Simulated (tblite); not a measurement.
Species: C₈H₆FO (doublet state).
Bonds: C1–C2 (double), C2–C3, C3–C4 (aromatic), C4–O5, C4–C6 (aromatic), C6–C7 (aromatic), C7–C8 (aromatic), C8–C9 (aromatic), C9–F10, C3–C9 (aromatic). Hydrogens: H11, H12 on C1; H13 on C2; H14 on C6; H15 on C7; H16 on C8.

The geometry is computed with GFN2-xTB (gas phase). This method treats the open shell by occupation alone, without spin polarisation.

Give the optimised bond lengths and angles.

| bond | length (bohr) |
| --- | --- |
| C1=C2 | 2.536 |
| C2–C3 | 2.711 |
| C3–C4 | 2.788 |
| C4–O5 | 2.328 |
| C4–C6 | 2.747 |
| C6–C7 | 2.567 |
| C7–C8 | 2.655 |
| C8–C9 | 2.604 |
| C9–F10 | 2.556 |
| C3–C9 | 2.637 |
| C1–H11 | 2.033 |
| C1–H12 | 2.035 |
| C2–H13 | 2.049 |
| C6–H14 | 2.040 |
| C7–H15 | 2.040 |
| C8–H16 | 2.038 |

A selection of angles:
| angle | degrees |
| --- | --- |
| C2–C1–H11 | 121.7 |
| C2–C1–H12 | 120.6 |
| H11–C1–H12 | 117.8 |
| C1–C2–C3 | 126.3 |
| C1–C2–H13 | 119.0 |
| C3–C2–H13 | 114.7 |
| C2–C3–C4 | 123.5 |
| C2–C3–C9 | 119.3 |
| C4–C3–C9 | 117.2 |
| C3–C4–O5 | 123.0 |
| C3–C4–C6 | 116.4 |
| O5–C4–C6 | 120.5 |
| C4–C6–C7 | 122.6 |
| C4–C6–H14 | 115.7 |
| C7–C6–H14 | 121.6 |
| C6–C7–C8 | 120.3 |
| C6–C7–H15 | 120.7 |
| C8–C7–H15 | 119.0 |
| C7–C8–C9 | 119.1 |
| C7–C8–H16 | 121.3 |
| C9–C8–H16 | 119.5 |
| C8–C9–F10 | 117.2 |
| C3–C9–C8 | 124.3 |
| C3–C9–F10 | 118.5 |

Dihedral angles: C1–C2–C3–C4 0° (synperiplanar).

C1 (carbon bonded to C and 2 H) is planar (angles 121.7°, 120.6° and 117.8°, sum 360.0°, 0.00 Å off the plane of its three neighbours). Of the pairs four or more bonds apart, O5···H11 is among the closest relative to their van der Waals radii: 2.17 Å, 80 % of the sum of Bondi's values. C2 (carbon bonded to 2 C and H) is planar (angles 126.3°, 119.0° and 114.7°, sum 360.0°, 0.00 Å off the plane of its three neighbours). C9 (carbon bonded to 2 C and F) is planar (angles 124.3°, 118.5° and 117.2°, sum 360.0°, 0.00 Å off the plane of its three neighbours). The 10 heavy atoms lie in one plane (0.001 Å rms). C8 (carbon bonded to 2 C and H) is planar (angles 121.3°, 119.5° and 119.1°, sum 360.0°, 0.00 Å off the plane of its three neighbours). C6 (carbon bonded to 2 C and H) is planar (angles 122.6°, 121.6° and 115.7°, sum 360.0°, 0.00 Å off the plane of its three neighbours).

Point group: Cs (tolerance 0.08 Å). GFN2-xTB frequencies show an imaginary mode (40i cm⁻¹), so the point is no minimum at that level. 2 starts were optimised and ended at 0.00 and 0.02 kcal/mol (GFN2-xTB); the lowest of these is shown.

The run took 0.19 s on one thread, AMD EPYC 7R43 (x86_64), no GPU, shared host with 256 logical CPUs at a one-minute load of 57. That covers the optimisation of the geometry.

One conformer stands for the species.
